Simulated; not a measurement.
The berkelium ion Bk3+, configuration [Rn] 5f8.

Method: Dirac Kohn-Sham, BLYP, spin-unpolarised, spherical densities, point nucleus; open shells are shared between the two j in proportion to 2j + 1; computed with a radial shooting solver on a logarithmic mesh with Libxc functionals.

Energy parts (eV):
total: -876994.46
kinetic: 1112335.45
electron-nucleus: -2296638.21
Hartree: 321723.15
exchange-correlation: -14414.85

Orbitals (lengths in bohr, moments of r in powers of bohr):
orbital     occ.  eigenvalue (eV)   <1/r>  small-component weight
1s1/2          2        -132049.4   136.2                1.45e-01
2s1/2          2        -25191.18   34.81                3.45e-02
2p1/2          2        -24321.59   34.64                3.46e-02
2p3/2          4        -19317.90   24.24                2.86e-02
3s1/2          2        -6485.777   12.56                1.19e-02
3p1/2          2        -6092.596   12.44                1.19e-02
3p3/2          4        -4923.482   9.677                1.01e-02
3d3/2          4        -4318.374   9.582                9.99e-03
3d5/2          6        -4089.012   9.059                9.56e-03
4s1/2          2        -1723.231   5.386                4.42e-03
4p1/2          2        -1543.773   5.265                4.31e-03
4p3/2          4        -1230.846   4.318                3.62e-03
4d3/2          4        -950.6868   4.144                3.41e-03
4d5/2          6        -894.3454   3.960                3.25e-03
4f5/2          6        -525.3019   3.712                2.91e-03
4f7/2          8        -509.9726   3.643                2.84e-03
5s1/2          2        -413.0149   2.428                1.50e-03
5p1/2          2        -340.6679   2.312                1.39e-03
5p3/2          4        -261.7770   1.954                1.14e-03
5d3/2          4        -156.7351   1.735                9.35e-04
5d5/2          6        -144.9823   1.662                8.80e-04
6s1/2          2         -81.8285   1.023                3.70e-04
6p1/2          2         -60.2498  0.9103                2.98e-04
6p3/2          4         -47.2336  0.7606                2.20e-04
5f5/2    3.42857         -32.2045   1.155                4.57e-04
5f7/2    4.57143         -30.6278   1.124                4.36e-04

The highest occupied level is 5f7/2 at -30.628 eV. The density falls to 0.001 e/bohr^3 at r = 3.44 bohr.

Cost: the calculation behind this took 0.17 s (wall time) on one thread (processor not recorded).
